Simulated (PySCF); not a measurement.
## Core-level binding energies of `C[SiH]1C[SiH2]C1`

Species: C3H10Si2.
Atom-mapped SMILES: `[CH3:1][SiH:2]1[CH2:3][SiH2:4][CH2:5]1`

Level of theory: PySCF, delta-SCF UKS SCAN, pcX-2 on the ionised atom, pcseg-1 elsewhere, spin-free X2C. Each binding energy is the total energy of the core-ionised species, with the hole localised on one atom, minus that of the ground state; both are solved self-consistently, so orbital relaxation is included.

What binding energy does each computed site have?

```csv
atom(s),environment,level,binding energy (eV),2p1/2 (eV),above the level's lowest (eV),count
Si2,SiH silicon,Si 2p3/2,106.18,106.80,0.00,1
Si4,SiH2 silicon,Si 2p3/2,106.30,106.93,+0.12,1
C3/C5,sp3 carbon bound to silicon,C 1s,289.31,–,0.00,2
C1,Si-methyl carbon,C 1s,290.09,–,+0.78,1
Si2,SiH silicon,Si 1s,1845.99,–,0.00,1
Si4,SiH2 silicon,Si 1s,1846.12,–,+0.13,1
```

Lowest listed C 1s: C3/C5, bonded to 2 H and 2 Si. Highest, 0.78 eV above it: C1, bonded to 3 H and Si.

The 2 Si 1s values lie within 0.13 eV of each other; Gaussian lines of 0.5 eV full width would blend them into one maximum.

The 2 Si 2p3/2 values lie within 0.12 eV of each other.

Express the binding energy of C 1s of C1 in atomic units and per mole.

290.09 eV = 10.6606 Eh = 27989 kJ/mol.

Atoms equivalent by their bonding share one computed value, that of the first of them. The 2p values add to the ΔSCF energy of one spin-free hole a correction within the shell (spin–orbit coupling, ligand field). 2p1/2 minus 2p3/2 (ligand field included): Si 0.62 eV. Isolated species at its PBE0-D3(BJ)/def2-SVP geometry, gas phase.

The run took 40 s on Arm Neoverse V1, one thread, shared host, and the process peaked at 0.60 GiB of memory.
